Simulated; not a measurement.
Kinetic energies: the exact non-interacting value of the Kohn-Sham orbitals and orbital-free approximations, as 100 (|E| - |E exact|)/|E exact|, negative where the magnitude is too small. Species: Ti20+ [He]; Sb [Kr] 4d10 5s2 5p3. Calculated with a radial shooting solver on a logarithmic mesh with Libxc functionals: non-relativistic Kohn-Sham, PBE, spin-polarised, spherical densities, point nucleus. Every spin shell is full or empty, so the densities are truly spherical. Functionals are evaluated on that one density, not self-consistently.

functional         Ti20+       Sb
exact (hartree)  470.087  6313.03
Thomas-Fermi       -8.40    -5.26
TF + vW/5         +11.60    +3.00
revAPBEK           +2.95    +0.30
Perdew 92          +2.73    -0.66
Thakkar            +2.41    -0.57
Pearson            -2.36    -0.91
LKT               +62.54   +19.04
PG1               +55.21   +14.96

Of two timed runs behind this, the shorter needed 0.1 s of wall time and the longer 0.32 s, on one thread (processor not recorded).
